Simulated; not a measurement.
The gradient vanishes at this geometry of GeC(CH3)2.

```xyz
10

Ge    -0.2061     0.0000    -2.4015
C      0.0225     0.0000    -0.5963
C      1.3024     0.0000     0.2080
H      1.0906     0.0000     1.2811
H      1.9204    -0.8787     0.0040
H      1.9204     0.8787     0.0040
C     -1.2588     0.0000     0.2057
H     -2.1632     0.0000    -0.4144
H     -1.3141    -0.8825     0.8547
H     -1.3141     0.8825     0.8547
```
Charge 0, spin multiplicity 1.

Minimum or saddle, according to B3LYP (VWN5)-D3(BJ)/def2-TZVP, restricted as run?

First-order saddle, 225i cm⁻¹. Modes (cm⁻¹): 225i, 139, 275, 299, 356, 581 (the lowest ones). The lowest imaginary mode moves mainly H6, H5, H4. Stepping along it and relaxing lowers the energy by 3.02 kcal/mol: the network is kept, and the end is three-dimensional, 9 bonds (1 C with 3 neighbours, 2 C with 4 neighbours, 1 Ge with 1 neighbour), SMILES C[C](C)=[Ge] (that point against this one: another conformation, C–C–C–H torsions 59/180° against 0/59/120/180°), and the point group is then C2v (minimum). The finite-difference Hessian keeps the D3 coordination weights fixed. The multiplicity was held at 1; other spin states were not compared, and one may lie lower.
